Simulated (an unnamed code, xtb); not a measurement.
# Relative energy of two structures of Al2FH3N+

Structure I is a singlet given by its coordinates and structure II is a singlet given by its coordinates. Both are isolated ions in the gas phase, relaxed with BLYP-D3(BJ)/def2-SVP.

I (Å):

```xyz
7

Al   -1.9537    0.7714   -0.9899
Al    0.2332    0.8990    1.3198
F    -0.5864    1.7837   -0.7518
N    -1.6878   -0.2170    0.5878
H    -2.9622    0.8095   -2.1789
H    -1.5201   -1.2333    0.4682
H    -2.4499   -0.1734    1.2898
```

Close contacts (Å): Al1–F3 1.72, Al1–N4 1.88, Al2–N4 2.34, Al1–H5 1.56, N4–H6 1.04, N4–H7 1.04.

II (Å):

```xyz
7

Al    2.7544   -1.2128   -0.3090
Al   -0.8115   -0.1093   -0.1650
F     0.9460   -0.5974   -0.1647
N    -1.1291    1.0118    1.1433
H    -2.0565    1.4130    1.3245
H    -0.4618    1.3707    1.8335
H    -1.5888   -0.8072   -1.3230
```

Close contacts (Å): Al1–F3 1.92, Al2–F3 1.82, Al2–N4 1.75, Al2–H7 1.56, N4–H5 1.03, N4–H6 1.02.

Task: Estimate which is lower in electronic energy at CCSD(T)/def2-TZVP, and by roughly how much.

Result: The CCSD(T)/def2-TZVP calculation puts structure II lower, by 14.1 kJ/mol.

How the difference moves with the method:

```csv
level,geometry,E(II) − E(I) (kJ/mol),departure from the last row (kJ/mol),"job, with rough time for the two"
BLYP-D3(BJ)/def2-SVP,BLYP-D3(BJ)/def2-SVP,−13.7,+0.3,"optimisation, 2.4 min"
HF/def2-TZVP,BLYP-D3(BJ)/def2-SVP,−31.3,−17.3,part of the CCSD(T) run
MP2/def2-TZVP,BLYP-D3(BJ)/def2-SVP,−12.9,+1.2,part of the CCSD(T) run
CCSD(T)/def2-TZVP,BLYP-D3(BJ)/def2-SVP,−14.1,,"single point, 2.2 min"
```

The levels shown agree on the order. The largest departure from CCSD(T)/def2-TZVP is that of HF/def2-TZVP, 17.3 kJ/mol. Levels run at GFN2-xTB geometries aren't shown.

With harmonic frequencies from BLYP-D3(BJ)/def2-SVP (ideal gas, rigid rotor, one conformer each, 200 K, 1 atm): on the last row, ΔE + ΔZPE = −14.8, ΔH = −14.5, ΔG = −15.2 kJ/mol.

The correlated steps freeze 12 core orbitals. Codes used: unnamed code; the last row on 1 thread of AMD EPYC (Zen 3) on a shared host.

Cost: 12 timed runs behind this (inputs of 7 atoms), on one thread of AMD EPYC (Zen 3). The machines were shared, so the times are rough. The unnamed code was a development build.
